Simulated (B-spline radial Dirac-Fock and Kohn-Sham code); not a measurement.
## Levels of muonic ²²⁰Rn

Nucleus: ²²⁰Rn, Fermi distribution (skin thickness 2.3 fm), rms radius 5.6731 fm (measured, Angeli and Marinova 2013).

Model: the Dirac equation of a negative muon with reduced mass in the field of a spherical finite nucleus, with the Uehling potential to all orders; nuclear polarisation, deformation, hyperfine structure, self-energy, higher-order vacuum polarisation, relativistic recoil and electron screening are left out. Program: an atomic code on a B-spline grid.

```
 level  binding (keV)  point nucleus, no QED (keV)  vacuum polarisation (keV)  ⟨r⟩ (fm)
 1s1/2          11180                        23390                     69.836       8.1
 2s1/2           3878                         6018                     20.862      23.6
 2p1/2           5251                         6018                     35.325      14.8
 2p3/2           5050                         5334                     32.653      15.5
 3s1/2           1915                         2595                      8.237      48.1
 3p1/2           2340                         2595                     11.883      36.7
 3p3/2           2289                         2391                     11.332      37.5
 3d3/2           2396                         2391                     11.978      29.6
 3d5/2           2345                         2337                     11.182      30.6
 4d3/2           1343                         1342                      5.205      60.0
 4d5/2           1322                         1319                      4.908      61.1
 4f5/2           1323                         1319                      4.331      52.1
 4f7/2           1312                         1308                      4.197      52.9
 5f5/2          846.3                        844.1                      2.185      91.6
 5f7/2          840.6                        838.5                      2.120      92.4
 5g7/2          840.3                        838.5                      1.837      80.6
 5g9/2          836.9                        835.1                      1.807      81.1
 6g7/2          583.5                        582.5                      1.017     129.2
 6g9/2          581.5                        580.5                      1.000     129.8
 6h9/2          581.4                        580.5                      0.851     114.9
6h11/2          580.1                        579.3                      0.843     115.4
```

Question: By how much does the finite nuclear size lower the 1s binding energy?

Answer: By 12270 keV, 52.47 % of the point-nucleus value (point value plus vacuum polarisation less the binding energy). The 1s orbit has ⟨r⟩ = 8.1 fm.

Values without a named source are computed, but for edge energies of neutral atoms, which are taken from tables.
